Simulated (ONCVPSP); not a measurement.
**PBEsol ONCV dataset for hafnium (Hf), scalar-relativistic all-electron reference.**

ONCVPSP 4.0.1 was run on this input:

```
# ATOM AND REFERENCE CONFIGURATION
# atsym  z   nc   nv     iexc    psfile
  Hf 72.00   12    2  -116133      upf
#
#   n    l    f
    1    0    2.00
    2    0    2.00
    2    1    6.00
    3    0    2.00
    3    1    6.00
    3    2   10.00
    4    0    2.00
    4    1    6.00
    4    2   10.00
    4    3   14.00
    5    0    2.00
    5    1    6.00
    5    2    2.50
    6    0    1.50
#
# PSEUDOPOTENTIAL AND OPTIMIZATION
# lmax
    2
#
#   l,   rc,      ep,       ncon, nbas, qcut
    0    2.20    0.00    4    8    3.80
    1    2.20    0.38    4    8    4.50
    2    2.35    0.00    4    8    6.70
#
# LOCAL POTENTIAL
# lloc, lpopt,  rc(5),   dvloc0
    4    1    1.40    1.00
#
# VANDERBILT-KLEINMAN-BYLANDER PROJECTORs
# l, nproj, debl
    0    3    2.80
    1    3    0.50
    2    3    0.80
#
# MODEL CORE CHARGE
# icmod, fcfact, rcfact
    1    0.55    0.00
#
# LOG DERIVATIVE ANALYSIS
# epsh1, epsh2, depsh
   -2.00    5.00    0.02
#
# OUTPUT GRID
# rlmax, drl
    6.00    0.01
#
# TEST CONFIGURATIONS
# ncnf
    4
# nvcnf
#   n    l    f
    2
    5    2    2.00
    6    0    2.00
#
    2
    5    2    2.00
    6    0    1.00
#
    2
    5    2    2.00
    6    0    0.00
#
    3
    5    2    1.00
    6    0    2.00
    6    1    1.00
#
```

Command:

```bash
oncvpsp.x < Hf.dat > Hf.out
```

The program printed (shortened: citation, most of the input echo, consistency checks and plot data are left out):

```
ONCVPSP  (Optimized Norm-Conservinng Vanderbilt PSeudopotential)
scalar-relativistic version 4.0.1

#   n    l    f        energy (Ha)
    1    0    2.00    -2.3983712E+03
    2    0    2.00    -4.1015362E+02
    2    1    6.00    -3.6016012E+02
    3    0    2.00    -9.3425218E+01
    3    1    6.00    -7.8492908E+01
    3    2   10.00    -6.0818064E+01
    4    0    2.00    -1.8788558E+01
    4    1    6.00    -1.3889631E+01
    4    2   10.00    -7.5616509E+00
    4    3   14.00    -5.9201760E-01
    5    0    2.00    -2.4358240E+00
    5    1    6.00    -1.2821416E+00
    5    2    2.50    -8.5168170E-02
    6    0    1.50    -1.8087730E-01

Reference configufation results
  iterations    31
  all-electron total energy (Ha)   -1.50736156D+04

Begin loop to  construct optimized pseudo wave functions
and semi-local pseudopoentials for all angular momenta

   Wellstate for l =  0  n =  8
     eigenvalue =   2.6191
     asymptotic potential =   3.1191
     half-point radius =  4.0018

   Wellstate for l =  0  n =  9
     eigenvalue =   5.4191
     asymptotic potential =   5.9191
     half-point radius =  3.7239

Calculating optimized projector #   1

 for l=   0

    Fraction of norm inside rc  0.126616
    Optimizing pswf for qcut=   3.79 a_B^-1,  ecut=   7.19 Ha

optimize: ERROR ps0norm > uunorm, code will stop
```

The run stopped because the continuity conditions at rc already need more norm inside rc than the all-electron wave has, so norm conservation cannot be met.

The run took about 0.6 s on one core of a shared server CPU.
